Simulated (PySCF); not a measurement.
Positional isomers: propene hydroxy+silyl. All species are isolated molecules in the gas phase. One relaxed conformer stands for each flexible species; it need not be the lowest. Strings in code marks are SMILES. All members: neutral, multiplicity 1. Level: PBE0-D3(BJ)/def2-TZVP (PySCF), beside PBE-D3(BJ)/def2-TZVP // PBE0-D3(BJ)/def2-TZVP (PySCF) at the same geometries. 

```json
[
 {"species": "`C/C([SiH3])=C/O` (C–C–O–H torsion 180°)", "HOMO–LUMO gap, PBE (eV)": "4.63", "HOMO–LUMO gap, PBE0-D3(BJ) (eV)": "6.73"},
 {"species": "`O/C=C\\C[SiH3]` (H–O–C–C torsion 4°, C–C–C–Si torsion -89°)", "HOMO–LUMO gap, PBE (eV)": "4.71", "HOMO–LUMO gap, PBE0-D3(BJ) (eV)": "6.69"},
 {"species": "`C/C(O)=C/[SiH3]` (C–C–O–H torsion 180°)", "HOMO–LUMO gap, PBE (eV)": "4.72", "HOMO–LUMO gap, PBE0-D3(BJ) (eV)": "6.80"},
 {"species": "`OC/C=C/[SiH3]` (H–O–C–C torsion 58°, O–C–C–C torsion -126°)", "HOMO–LUMO gap, PBE (eV)": "4.76", "HOMO–LUMO gap, PBE0-D3(BJ) (eV)": "withheld"},
 {"species": "`C=C[C@@H](O)[SiH3]` (C–C–C–Si torsion 120°, Si–C–O–H torsion -66°)", "HOMO–LUMO gap, PBE (eV)": "4.96", "HOMO–LUMO gap, PBE0-D3(BJ) (eV)": "7.15"},
 {"species": "`C=C(O)C[SiH3]` (C–C–O–H torsion 0°, O–C–C–Si torsion -69°)", "HOMO–LUMO gap, PBE (eV)": "5.04", "HOMO–LUMO gap, PBE0-D3(BJ) (eV)": "7.15"}
]
```

Q: Fit y = a + b·x, y being the HOMO–LUMO gap at the first level, to the 5 complete rows by least squares, with x = the PBE value in eV. Give a, b and the rms residual, and predict the withheld value.

A: Means of the 5 rows: x̄ = 4.812, ȳ = 6.904 eV. Σ(x − x̄)² = 0.12588 and Σ(x − x̄)(y − ȳ) = 0.15556, so b = 1.236 and a = ȳ − b·x̄ = 0.956 eV. The rms residual is 0.056 eV. At x = 4.76 the line gives 6.84 eV. The run for `OC/C=C/[SiH3]` (H–O–C–C torsion 58°, O–C–C–C torsion -126°) gave 7.16 eV, so the line is off by 0.32 eV, more than twice the rms residual.

Codes: PySCF.
